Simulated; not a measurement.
A geometry optimisation was started from the structure below. C3H5Ga (intended: SMILES C#C[CH2][GaH2]), H5 moved onto C3.

```xyz
9

C     -2.5971     0.0834    -0.3990
C     -1.4845    -0.2867    -0.1199
C     -0.1315    -0.7328     0.2213
Ga     1.2353     0.6119    -0.1479
H      0.0427     0.3375     0.5016
H     -0.0986    -0.9368     1.3228
H      0.0368    -1.6740    -0.3321
H      2.3783     0.4280    -0.9697
H      0.6186     2.1694    -0.0771
```
Charge 0, spin multiplicity 1.

Method: PBE/def2-TZVP, restricted.

After 27 energy evaluations the energy has fallen by 172.7 kcal/mol and it rearranges. Against the start: No longer counted as bonds: C3–Ga4 (1.95 → 4.59 Å), Ga4–H5 (1.39 → 5.09 Å). Newly counted as bonds: C1–Ga4 (3.88 → 1.91 Å). The end point (C1, close to Cs): not proven a minimum (small imaginary modes left: 14i cm⁻¹).

Final geometry:
```xyz
9

C      0.1380     0.5009    -0.3966
C     -0.1185    -0.4413     0.3437
C     -0.4239    -1.5557     1.2228
Ga     0.5395     1.9693    -1.5526
H      0.0519    -1.4215     2.2066
H     -1.5093    -1.6364     1.3895
H     -0.0732    -2.5105     0.8024
H      1.2316     1.6737    -2.9322
H      0.1639     3.4214    -1.0836
```

Another start of this set ends 0.31 kcal/mol lower at this level (bonds 1 C–C, 2 C–Ga, 4 C–H, 1 Ga–H; C1). Bonds are judged by distance (1.2 times the sum of covalent radii, 1.32 for bridging hydrogen, 1.5 where pieces are held stiffly; atoms across a flat four-ring of two O, N, S or halogen bridges, and doubly bridged s-block atoms, are not joined).
